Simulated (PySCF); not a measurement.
Isomers of C5H10OSi side by side.

PySCF, wB97X-D/def2-SVPD, density fitting, gas phase; each molecule at its own PBE0-D3(BJ)/def2-SVP geometry, one conformer. Singlet excitations by full TDDFT with frozen cores, triplets by Tamm–Dancoff TDDFT and ionisation energies by ΔSCF, from the lowest of the holes tried. 

Torsions of the conformers computed, which needn't be the lowest (atom-mapped SMILES):
- `[CH2:1]=[C:2]([O:3][CH3:4])[C@@H:5]1[CH2:6][SiH2:7]1`: C1–C2–O3–C4 0°, C1–C2–C5–C6 -143°
- `[CH2:1]=[CH:2]/[CH:3]=[CH:4]/[CH2:5][O:6][SiH3:7]`: C1–C2–C3–C4 -179°, C3–C4–C5–O6 132°, C4–C5–O6–Si7 180°
- `[CH2:1]=[CH:2]/[CH:3]=[CH:4]/[O:5][SiH2:6][CH3:7]`: C1–C2–C3–C4 180°, C3–C4–O5–Si6 180°, C4–O5–Si6–C7 180°
- `[CH3:1][C:2]#[C:3][CH2:4][SiH2:5][O:6][CH3:7]`: C3–C4–Si5–O6 -179°, C4–Si5–O6–C7 -178°
- `[CH3:1][O:2]/[CH:3]=[CH:4]\[C@@H:5]1[CH2:6][SiH2:7]1`: C1–O2–C3–C4 164°, C3–C4–C5–C6 -151°
- `[CH2:1]=[CH:2]/[CH:3]=[CH:4]\[CH2:5][O:6][SiH3:7]`: C1–C2–C3–C4 -179°, C3–C4–C5–O6 -178°, C4–C5–O6–Si7 -175°
- `[CH2:1]=[CH:2]/[CH:3]=[C:4](\[CH3:5])[O:6][SiH3:7]`: C1–C2–C3–C4 179°, C3–C4–O6–Si7 -3°
- `[CH2:1]=[CH:2]/[CH:3]=[C:4](/[CH3:5])[O:6][SiH3:7]`: C1–C2–C3–C4 180°, C3–C4–O6–Si7 170°

The conformers of `CO[SiH]1CC=CC1`, `C=C[Si@@H]1CCCO1`, `C=C[C@@H]1CO[SiH2]C1` and `CO[C@@H]1C=CC[SiH2]1` aren't listed.

Reference: `C=C(OC)[C@@H]1C[SiH2]1`, with HOMO energy -7.93 eV, LUMO energy 1.76 eV, lowest singlet excitation 5.86 eV, lowest triplet excitation 4.27 eV, mean polarisability 94.9 au and vertical ionisation energy 7.99 eV.

Changes against it:

```json
{"molecule": "C=C[Si@@H]1CCCO1", "Δ electronic energy (kcal/mol)": "-56.7", "Δ HOMO energy (eV)": "-1.65", "Δ LUMO energy (eV)": "-0.52", "Δ lowest singlet excitation (eV)": "+0.43", "Δ lowest triplet excitation (eV)": "+0.06", "Δ mean polarisability (au)": "-8.2", "Δ vertical ionisation energy (eV)": "+1.77"}
{"molecule": "C=C[C@@H]1CO[SiH2]C1", "Δ electronic energy (kcal/mol)": "-49.5", "Δ HOMO energy (eV)": "-1.41", "Δ LUMO energy (eV)": "+0.03", "Δ lowest singlet excitation (eV)": "+1.30", "Δ lowest triplet excitation (eV)": "+0.21", "Δ mean polarisability (au)": "-6.8", "Δ vertical ionisation energy (eV)": "+1.54"}
{"molecule": "CO[C@@H]1C=CC[SiH2]1", "Δ electronic energy (kcal/mol)": "-20.4", "Δ HOMO energy (eV)": "-0.80", "Δ LUMO energy (eV)": "+0.20", "Δ lowest singlet excitation (eV)": "+0.36", "Δ lowest triplet excitation (eV)": "+0.14", "Δ mean polarisability (au)": "-5.8", "Δ vertical ionisation energy (eV)": "+0.86"}
{"molecule": "CC#CC[SiH2]OC", "Δ electronic energy (kcal/mol)": "-24.1", "Δ HOMO energy (eV)": "-0.91", "Δ LUMO energy (eV)": "+0.37", "Δ lowest singlet excitation (eV)": "+0.57", "Δ lowest triplet excitation (eV)": "+1.12", "Δ mean polarisability (au)": "-2.7", "Δ vertical ionisation energy (eV)": "+1.10"}
{"molecule": "CO/C=C\\[C@@H]1C[SiH2]1", "Δ electronic energy (kcal/mol)": "+4.8", "Δ HOMO energy (eV)": "+0.48", "Δ LUMO energy (eV)": "+0.06", "Δ lowest singlet excitation (eV)": "-0.40", "Δ lowest triplet excitation (eV)": "-0.43", "Δ mean polarisability (au)": "+5.1", "Δ vertical ionisation energy (eV)": "-0.47"}
{"molecule": "C=C/C=C\\CO[SiH3]", "Δ electronic energy (kcal/mol)": "-25.0", "Δ HOMO energy (eV)": "-0.48", "Δ LUMO energy (eV)": "-1.05", "Δ lowest singlet excitation (eV)": "-0.31", "Δ lowest triplet excitation (eV)": "-1.16", "Δ mean polarisability (au)": "+4.8", "Δ vertical ionisation energy (eV)": "+0.57"}
{"molecule": "C=C/C=C(\\C)O[SiH3]", "Δ electronic energy (kcal/mol)": "-35.7", "Δ HOMO energy (eV)": "+0.13", "Δ LUMO energy (eV)": "-0.55", "Δ lowest singlet excitation (eV)": "-0.42", "Δ lowest triplet excitation (eV)": "-1.13", "Δ mean polarisability (au)": "+4.9", "Δ vertical ionisation energy (eV)": "-0.11"}
{"molecule": "C=C/C=C(/C)O[SiH3]", "Δ electronic energy (kcal/mol)": "-35.1", "Δ HOMO energy (eV)": "+0.24", "Δ LUMO energy (eV)": "-0.52", "Δ lowest singlet excitation (eV)": "-0.50", "Δ lowest triplet excitation (eV)": "-1.20", "Δ mean polarisability (au)": "+7.2", "Δ vertical ionisation energy (eV)": "-0.23"}
```

Rows whose labels were lost:

```csv
row,Δ electronic energy (kcal/mol),Δ HOMO energy (eV),Δ LUMO energy (eV),Δ lowest singlet excitation (eV),Δ lowest triplet excitation (eV),Δ mean polarisability (au),Δ vertical ionisation energy (eV)
P,-41.9,+0.15,-0.48,-0.33,-1.14,+8.2,-0.08
Q,-58.1,-0.98,+0.51,+1.14,+0.12,-9.5,+1.14
R,-26.6,-0.57,-1.00,-0.11,-1.04,+6.8,+0.66
```

Which row belongs to which of `CO[SiH]1CC=CC1`, `C=C/C=C/CO[SiH3]` and `C=C/C=C/O[SiH2]C`?

P = `C=C/C=C/O[SiH2]C`, Q = `CO[SiH]1CC=CC1` and R = `C=C/C=C/CO[SiH3]`. P and Q are told apart most clearly by the mean polarisability (+8.2 against -9.5 au); P and R are told apart most clearly by the electronic energy (-41.9 against -26.6 kcal/mol); Q and R are told apart most clearly by the electronic energy (-58.1 against -26.6 kcal/mol); P comes close to the labelled row of `C=C/C=C(/C)O[SiH3]` in every column; R comes close to the labelled row of `C=C/C=C\CO[SiH3]` in every column.

Which row has the smallest HOMO–LUMO gap and which the largest, and does the HOMO or the LUMO shift more there?

Smallest, counted from the reference: `C=C/C=C(/C)O[SiH3]`, -0.76 eV (HOMO +0.24, LUMO -0.52), the larger shift being that of the LUMO. Largest: Q, +1.49 eV (HOMO -0.98, LUMO +0.51), the larger shift being that of the HOMO.

Fit a straight line for the change of the HOMO energy against that of the mean polarisability over the labelled rows, and test it on P, Q and R.

Over the 8 labelled rows the slope is 0.114 eV/au, the intercept -0.53 eV, r = 0.92 and the standard error 0.33 eV. P: predicted +0.41, computed +0.15 eV; Q: predicted -1.61, computed -0.98 eV; R: predicted +0.25, computed -0.57 eV. The mean miss is 0.57 eV, against 0.38 eV for guessing the labelled rows' mean: the line is of no use for them.

The pairwise dispersion term of wB97X-D wasn't added to the energies; at a given geometry it leaves orbitals and properties as they are.

Cost: 12 timed runs behind this (TDDFT wB97X-D/def2-SVPD; inputs of 17 atoms) took 74 s to 9 min of wall time each (median 2.2 min), on one thread of various Arm Neoverse processors. The hosts were shared with other jobs, which can slow a run.
